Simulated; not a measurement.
Series CuX(THT): PBE0-D4/def2-TZVP single points on relaxed structures, gas phase. Binding counts from free atoms in the multiplicity of their measured ground term, without zero-point energy. Singlets are spin-restricted. Names give formal oxidation states. A dash marks a value that wasn't run or was left out as unsound. The structures are stationary points that may keep the symmetry of their start.

| species | atoms | state | geometry | HOMO (eV) | LUMO (eV) | gap (eV) | vertical IE (eV) | vertical triplet (eV) | binding per atom (eV) | lowest of the spins relaxed | point group (within 0.1 Å) |
| --- | --- | --- | --- | --- | --- | --- | --- | --- | --- | --- | --- |
| Cu(THT)F (C4H8CuFS) | 15 | singlet | PBE-D4/def2-SVP | -6.57 | -0.69 | 5.87 | 8.60 | 4.25 | 3.97 | – | – |
| Cu(THT)(SH) (C4H9CuS2) | 16 | singlet | B3LYP-D4/def2-SVP | -5.51 | -0.56 | 4.95 | 7.57 | 4.17 | 3.88 | – | – |
| Cu(THT)(CN) (C5H8CuNS) | 16 | singlet | PBE-D4/def2-SVP | -7.23 | -1.03 | 6.20 | 9.12 | 4.62 | 4.22 | – | – |
| Cu(THT)(NH2) (C4H10CuNS) | 17 | singlet | PBE0-D4/def2-SVP | -5.04 | -0.23 | 4.81 | 7.04 | 3.69 | 3.86 | – | – |
| Cu(THT)(vinyl) (C6H11CuS) | 19 | singlet | PBE-D4/def2-SVP | -5.68 | -0.48 | 5.20 | 7.51 | – | 4.07 | singlet, of singlet/triplet | – |
| Cu(THT)(OtBu) (C8H17CuOS) | 28 | singlet | PBE-D4/def2-SVP | -5.56 | -0.60 | 4.96 | 7.19 | 4.01 | 4.08 | – | – |

The gap (eV) runs from 4.81 (Cu(THT)(NH2)) to 6.20 (Cu(THT)(CN)). The vertical IE (eV) runs from 7.04 (Cu(THT)(NH2)) to 9.12 (Cu(THT)(CN)). The vertical triplet (eV) runs from 3.69 (Cu(THT)(NH2)) to 4.62 (Cu(THT)(CN)).

Time and hardware: 25 of the runs behind this (inputs of 15 to 28 atoms) needed 3.1 s to 2.2 min of wall time each (median 18 s), on 2 to 4 threads of various AMD EPYC, Arm Neoverse and Intel Xeon processors, plus one NVIDIA H100 GPU for 5 of the runs. The hosts and some GPUs were shared with other jobs. The program was a development build.
